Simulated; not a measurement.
Question: All-electron calculation, scalar-relativistic Kohn-Sham, PBE, spin-polarised, spherical densities, finite nucleus; open shells are filled with parallel spins first (spin-orbit coupling, left out, can overturn this in heavy ions); Fermi nuclear charge, rms radius of each element as measured or else 0.836 A^(1/3) + 0.57 fm. Program: a radial shooting solver on a logarithmic mesh with Libxc functionals. Response by self-consistent Sternheimer equations with the Hartree and adiabatic LDA kernel, the relativistic mass of each level held fixed and spin-orbit coupling left out. For heavy and open-shell atoms this level of theory can miss by tens of per cent. Rank Tl3+, Si2+, Hs, Al, V, Hs+, Ru, C2+, Rb (NIST ground configurations) by static dipole polarisability, largest first.

Answer: Rb 316.1, V 86.00, Al 66.70, Ru 59.32, Hs 47.14, Hs+ 28.38, Si2+ 11.28, Tl3+ 5.369, C2+ 4.158 bohr^3.

Cost: 9 timed runs behind this took 0.18 to 4.7 s of wall time each (median 1.3 s), on one thread (processor not recorded).
